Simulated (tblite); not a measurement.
C6H14BO2, charge +1, singlet, at a GFN2-xTB geometry (a state made from the parent by changing its charge); GFN1-xTB run with tblite 0.6.0.

The tblite input:
```
$ tblite run mol.xyz --method gfn1 --charge 1 --spin 0 --grad --json tblite.json --no-restart

# file mol.xyz
23

C      2.96317956     1.18476801     0.62094433
C      2.58051972     0.14879604    -0.42069068
C      3.12348349    -1.23577095    -0.11563124
O      1.13701180     0.07292265    -0.49535854
B     -0.00067885    -0.11858499    -0.06626367
O     -1.13873377    -0.37372545     0.32727405
C     -2.58114361    -0.25777885     0.35979258
C     -2.94966756     1.17557007     0.69798031
C     -3.13467295    -0.71885513    -0.97658708
H      4.04299618     1.30141968     0.62563662
H      2.64416335     0.87004232     1.61190495
H      2.51665836     2.14926755     0.39275740
H      2.88638168     0.47338748    -1.42173933
H      2.78595596    -1.95695273    -0.85557903
H      4.20888899    -1.20479628    -0.13904308
H      2.80656929    -1.56437349     0.87144688
H     -2.88903868    -0.93752440     1.16238597
H     -4.02838961     1.25012099     0.80012942
H     -2.62858199     1.85177994    -0.09098790
H     -2.49586615     1.48280959     1.63679764
H     -2.81582930    -0.05320582    -1.77532808
H     -2.80706180    -1.72991203    -1.20459058
H     -4.21986813    -0.71309059    -0.93264588
```

What does tblite print? Leave out banner, timings and long lists.


```
xTB calculator
 | screened Coulomb repulsion
 | Coulomb electrostatics
 |  * isotropic Klopman-Ohno-Mataga-Nishimoto electrostatics
 |  * onsite third-order electrostatics
 | DFT-D3(BJ) dispersion correction

halogen bonding energy    0.0000000000000E+00 Eh
repulsion energy          4.0501452633077E-01 Eh
dispersion energy        -8.3474062218035E-03 Eh
number of electrons       5.2000000000000E+01 e
integral cutoff           2.1261634374110E+01 bohr

------------------------------------------------------------
  cycle        total energy    energy error   density error
------------------------------------------------------------
      1     -30.42729614550  -3.0823963E+01   6.0928500E-01
      2     -30.70511153542  -2.7781539E-01   3.3828172E-01
      3     -30.70331144681   1.8000886E-03   1.0445308E-01
      4     -30.70387505962  -5.6361281E-04   3.0240406E-02
      5     -30.70843995057  -4.5648910E-03   9.4851064E-03
      6     -30.70891948173  -4.7953115E-04   1.3098879E-03
      7     -30.70892894251  -9.4607844E-06   5.3839746E-05
      8     -30.70892893239   1.0119486E-08   6.4003314E-05
      9     -30.70892894800  -1.5602254E-08   2.2271889E-05
     10     -30.70892895005  -2.0571562E-09   5.0943619E-06
------------------------------------------------------------

electronic energy        -3.1105596070162E+01 Eh
total energy             -3.0708928950053E+01 Eh

Post processing:
 | Mayer-Wiberg bond orders

[Info] Tight-binding results written to 'tblite.txt'
[Info] JSON dump of results written to 'tblite.json'
```
